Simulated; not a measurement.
Reaction (formal exchange of groups at a Zn–C bond): `CC[C](=O)[ZnH]` + `C[O][GeH3]` → `[ZnH][O][GeH3]` + `CCC(C)=O`

Program: an electronic-structure code. Geometries: PBE0-D4/def2-TZVP. ΔE: electronic, gas phase. CBS: MP2 limit from def2 TZ/QZ plus the TZ coupled-cluster correction, frozen cores. DFT in def2-TZVPP. B3LYP here is the variant with VWN-RPA as its local correlation; programs differ in this. For Ge outer-core shells are correlated without core-valence functions, which leaves a few kJ/mol of doubt a bond. Scalar relativity is left out up to krypton. One conformer a species, not always the lowest.

| level | ΔE (kJ/mol) | difference from CCSD(T)/CBS |
| --- | --- | --- |
| B3LYP-D4 | -163.9 | 13.7 |
| PBE | -157.0 | 20.6 |
| r2SCAN | -173.6 | 4.0 |
| PBE0 | -167.7 | 9.9 |
| B3LYP | -164.8 | 12.8 |
| MP2/def2-TZVPP | -185.1 | -7.5 |
| SCS-MP2/def2-TZVPP | -181.3 | -3.7 |
| CCSD/def2-TZVPP | -177.4 | 0.2 |
| CCSD(T)/def2-TZVPP | -174.8 | 2.8 |
| HF/CBS(def2) | -186.8 | -9.2 |
| CCSD(T)/CBS | -177.6 | 0 |

Largest T1 diagnostic among the species: 0.016.

From PBE to PBE0 (25 % exact exchange), in def2-TZVPP and without D4, ΔE moves by −10.7 kJ/mol.

Wall times of runs on species here: PBE0-D4/def2-TZVP vibrational analysis (3 runs), 64 s to 2.9 min each. They ran on 2 to 4 threads of Intel Xeon Platinum 8488C or Intel Xeon at 2.8 GHz (where recorded). Some shared hosts; development build.
